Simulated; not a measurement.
Start from `ClC1=CCB1` and change one atom or group to get `B1C=CC1`.

PBE0-D4/def2-TZVP geometries, multiplicity 1.

```tsv
property	`ClC1=CCB1`
size of the dipole moment (ωB97M-V/def2-TZVPP) / D	1.48
LUMO energy (PBE0/def2-TZVPP) / eV	-0.71
LUMO energy (B3LYP/def2-TZVPP) / eV	-0.94
HOMO energy (PBE/def2-TZVPP) / eV	-6.49
zero-point energy (PBE0-D4/def2-TZVP) / kJ/mol	163.7
size of the dipole moment (PBE/def2-TZVPP) / D	1.43
```

(1) Give the same properties after the change, and the shifts. (An estimate is asked.)

Results:

(1) The calculation gave: 
```csv
property,`B1C=CC1`,shift
size of the dipole moment (ωB97M-V/def2-TZVPP) / D,1.25,-0.23
LUMO energy (PBE0/def2-TZVPP) / eV,-0.40,0.31
LUMO energy (B3LYP/def2-TZVPP) / eV,-0.65,0.29
HOMO energy (PBE/def2-TZVPP) / eV,-6.58,-0.09
zero-point energy (PBE0-D4/def2-TZVP) / kJ/mol,186.7,23.0
size of the dipole moment (PBE/def2-TZVPP) / D,1.24,-0.19
```

With PBE0 the HOMO falls by 0.11 eV and the LUMO rises by 0.31 eV, so the gap widens by about 0.42 eV. PBE moves the HOMO by -0.09 eV and ωB97M-V by -0.20 eV. Dipoles are sizes alone; their direction can turn.

B3LYP here is the variant with VWN-RPA as its local correlation; programs differ in this.

Positive LUMOs are unbound, so they and the gaps depend on the basis.

Wall-clock times of runs on species here (9 atoms): PBE0-D4/def2-TZVPP single point (2 runs), 2.7 to 4.7 s each; B97M-V/def2-TZVPP single point (2 runs), 9 to 15 s each; PBE0-D4/def2-TZVP relaxation (2 runs), 23 to 40 s each; PBE0-D4/def2-TZVP vibrational analysis (2 runs), 1.8 to 3.2 min each. They ran on 2 threads of Arm Neoverse V1. The hosts were shared, and the program was a development build.
